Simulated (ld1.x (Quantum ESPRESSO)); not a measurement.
**Cm PAW: all-electron and pseudo phase curves**

curium, PAW, made with ld1.x (Quantum ESPRESSO) 7.5 (LDA (PZ), fully relativistic). Core [Rn] 5f7, reference 6d1 7s1 7p1. Waves: 7s (bound): rcut 2.50, rcutus 3.25 bohr; 7s channel at 1.85 Ry: rcut 2.50, rcutus 3.25 bohr; 7p (bound): rcut 2.65, rcutus 3.70 bohr; 7p channel at 0.3 Ry: rcut 2.65, rcutus 3.70 bohr; 6d (bound): rcut 3.40, rcutus 4.10 bohr; 6d channel at 0.2 Ry: rcut 3.40, rcutus 4.10 bohr. Local part: all-electron potential smoothed inside 2.45 bohr (lloc = -1). Core correction: Bessel-smoothed model core, default radius (core density twice the valence density). Augmentation charge: PSQ, radius 2.75 bohr.

Open shells are filled in proportion to 2j + 1 (rel_dist='average').

The phase is arctan(r·u′/u) with u = r·R(r), unwrapped; energies in Ry, scanned from -2 to 5 Ry. A pole is an energy at which the radial function vanishes at the test radius. The pseudo phase is shifted by a multiple of π to meet the all-electron one at the reference energy, and phase errors are pseudo minus all-electron; the curves can meet again beyond the range given. Levels narrower than the energy grid can be missing from the lists of poles.

```tsv
channel	radius (bohr)	reference energy (Ry)	poles, all-electron	poles, pseudo	unbroken range about the reference energy with phases within 0.05 rad	phase error 1 Ry above the reference energy (rad)
s	4.45	-0.42	-0.03, 2.91	-0.03, 2.90	below 4.2	-0.001
p1/2	4.45	-0.18	0.50, 3.60	0.50, 3.46	below 4.3	+0.001
p3/2	4.45	-0.13	-1.81, 0.87, 4.21	-1.61, 0.87, 3.52	-1.6 to 2.0	-0.000
d3/2	4.45	-0.28	-0.14, 2.04	-0.16, 0.73	-0.3 to 0.4	-1.961
d5/2	4.45	-0.23	-0.06, 2.15	-1.05, -0.06, 0.86	-0.4 to 0.4	-2.000
```

The ghost test of this file was not conclusive.

Phases in the p1/2 channel:

```tsv
E (Ry)	all-electron	pseudo
-2.00	1.395	1.394
-1.76	1.380	1.379
-1.52	1.360	1.360
-1.28	1.333	1.333
-1.04	1.293	1.292
-0.80	1.224	1.224
-0.56	1.076	1.075
-0.32	0.551	0.551
-0.08	-0.922	-0.922
0.16	-1.387	-1.387
0.40	-1.533	-1.534
0.64	-1.614	-1.614
0.88	-1.679	-1.679
1.12	-1.751	-1.749
1.36	-1.859	-1.855
1.60	-2.101	-2.088
1.84	-3.010	-2.970
2.08	-4.138	-4.133
2.32	-4.436	-4.439
2.56	-4.549	-4.555
2.80	-4.611	-4.618
3.04	-4.651	-4.660
3.28	-4.681	-4.692
3.52	-4.705	-4.719
3.76	-4.727	-4.746
4.00	-4.748	-4.776
4.24	-4.771	-4.814
4.48	-4.796	-4.873
4.72	-4.830	-4.999
4.96	-4.878	-5.513
```

The calculation behind this needed 1.7 s on one thread (processor not recorded).
